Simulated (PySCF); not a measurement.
**NQR parameters of Pt(allyl)Cl(PH3), C$_{3}$H$_{8}$ClPPt**

Geometry:
```tsv
atom	x (Å)	y (Å)	z (Å)
Pt1	0.298	0.086	-0.400
C2	1.808	0.269	1.123
C3	0.744	-0.556	1.564
C4	-0.577	-0.027	1.535
H5	1.807	1.341	1.351
H6	2.789	-0.176	0.940
H7	0.897	-1.637	1.660
H8	-0.754	1.011	1.840
H9	-1.412	-0.709	1.721
Cl10	1.581	0.505	-2.337
P11	-1.442	-0.025	-1.885
H12	-1.274	-0.924	-2.964
H13	-1.718	1.162	-2.607
H14	-2.766	-0.363	-1.498
```

[PySCF 2.14.0: field gradients with picture change; PBE0/pcSseg-1 (x2c-TZVPall-2c with s functions decontracted on Pt, pcSseg-1 with s functions decontracted on Cl, pcSseg-1 with s functions decontracted on P), 2c X2C, spin–orbit coupling included (SNSO), no solvent, finite nuclei, structure from PBE0-D3(BJ)/def2-SVP]

Quadrupole moments (barn): 35Cl -0.08165.

Task: Give Vzz, the asymmetry η and eQq/h.

Result: 
```
nucleus  atoms  Vzz (au)     η  eQq/h (MHz)
   35Cl   Cl10     2.254  0.13        -43.2
```

Task: Where would the pure NQR of 35Cl at Cl10 lie?

Result: I = 3/2: ν = ½|eQq/h|(1 + η²/3)^½ = 22 MHz, an estimate for the free molecule; solids mostly lie some per cent lower.

Task: What do the heavy atoms' gradients become without picture change?

Result: 
| atoms | with picture change | without |
| --- | --- | --- |
| Pt1 | 2.931 | 5.006 |

Vzz in au. Without picture change the untransformed operator acts on decoupled orbitals, whose amplitude near the nucleus is too large.

The PySCF run behind this (14 atoms in its input) took 13 min (wall time) on one thread of Arm Neoverse V2, with a peak memory of 1.9 GiB. The host was shared with other jobs.
